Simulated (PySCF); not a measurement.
Intended: H5OSi2 (SMILES [SiH2]O[SiH3]), doublet, at a GFN2-xTB geometry, SVWN5/def2-SV(P) in PySCF.

PySCF was given this input:
```python
from pyscf import gto, scf, dft

mol = gto.Mole()
mol.atom = '''
    Si    1.54379394   -0.43422342    0.39501136
    O    -0.03710541   -0.09917460    0.23599515
    Si   -1.43565834    0.41521007   -0.39304454
    H     1.90743865   -1.40401670   -0.62842337
    H     2.27646043    0.82369731    0.36453240
    H    -1.24322432    1.78997057   -0.85374532
    H    -1.76684789   -0.47438927   -1.50486579
    H    -2.39088219    0.32432197    0.70700531
'''
mol.basis = 'def2-sv(pp)'
mol.spin = 1
mol.verbose = 4
mol.build()

mf = dft.UKS(mol)
mf.xc = 'lda,vwn'
mf.kernel()
```

Output, abridged:

```
Traceback (most recent call last):
  File "site-packages/pyscf/gto/basis/__init__.py", line 695, in load
  File "site-packages/basis_set_exchange/api.py", line 213, in get_basis
  File "site-packages/basis_set_exchange/api.py", line 84, in _get_basis_metadata
KeyError: 'Basis set def2-sv(pp) does not exist'

During handling of the above exception, another exception occurred:

Traceback (most recent call last):
  File "input.py", line 17, in <module>
  File "site-packages/pyscf/gto/mole.py", line 2563, in build
  File "site-packages/pyscf/gto/mole.py", line 458, in format_basis
  File "site-packages/pyscf/gto/mole.py", line 493, in converter
  File "site-packages/pyscf/gto/mole.py", line 486, in load
  File "site-packages/pyscf/gto/basis/__init__.py", line 698, in load
pyscf.lib.exceptions.BasisNotFoundError: def2-sv(pp)
```

**Question.** Diagnose this run.

**Answer.** The basis name is misspelt as def2-sv(pp). The program stops before any SCF cycle: `pyscf.lib.exceptions.BasisNotFoundError: def2-sv(pp)`. Mend: type def2-SV(P).
```diff
 '''
-mol.basis = 'def2-sv(pp)'
+mol.basis = 'def2-sv(p)'
 mol.spin = 1
```
The mended run converges to -654.06134 Eh.
